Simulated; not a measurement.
The numbers below are computed, except where a source is named.
Task: Species: Md III. Configuration: [Rn] 5f13. Level of theory: scalar-relativistic Kohn-Sham, Slater X-alpha with alpha = 0.768, spin-polarised, spherical densities, finite nucleus; open shells are filled with parallel spins first (spin-orbit coupling, left out, can overturn this in heavy ions); Fermi nuclear charge, rms radius 5.89 fm (estimated from 0.836 A^(1/3) + 0.57 fm) (a radial shooting solver on a logarithmic mesh with Libxc functionals). Some entries of the table are withheld. Estimate them.

orbital,occ.,eigenvalue (hartree),<1/r> (bohr^-1),<r> (bohr)
1s down,1,-5376.644,146.7,0.01181
1s up,1,-5376.644,146.7,0.01181
2s up,1,-1044.749,34.67,0.04949
2s down,1,-1044.748,34.67,0.04949
2p up,3,-836.5672,27.29,0.04747
2p down,3,-836.5668,27.29,0.04747
3s up,1,-272.0370,12.65,0.1280
3s down,1,-272.0305,12.65,0.1280
3p up,3,-215.4210,10.61,0.1345
3p down,3,-215.4143,10.61,0.1345
3d up,5,-173.1700,9.725,0.1229
3d down,5,-173.1645,9.726,0.1229
4s up,1,-73.33945,5.551,0.2745
4s down,1,-73.33470,5.551,0.2745
4p up,3,-54.89719,4.748,0.2999
4p down,3,-54.89273,4.748,0.2999
4d up,5,-38.78781,4.282,0.3096
4d down,5,-38.78286,4.282,0.3096
4f up,7,-22.59206,3.944,0.2986
4f down,7,-22.58524,3.945,0.2985
5s up,1,-17.34225,2.582,0.5546
5s down,1,-17.32178,2.583,0.5544
5p up,3,-11.38494,2.185,0.6303
5p down,3,-11.35987,2.186,0.6301
5d up,5,-5.82966,1.837,0.7269
5d down,5,-5.80154,1.837,0.7267
6s up,1,(1),1.088,1.222
6s down,1,(2),1.086,1.224
6p up,3,-1.50664,0.8278,1.560
6p down,3,-1.48990,0.8244,1.565
5f up,7,-0.79750,1.266,1.058
5f down,6,-0.77102,1.262,1.064

Result: 
(1) 6s up eigenvalue (hartree): -2.86566
(2) 6s down eigenvalue (hartree): -2.84167

The calculation behind this took 0.3 s of wall time on one thread (processor not recorded).
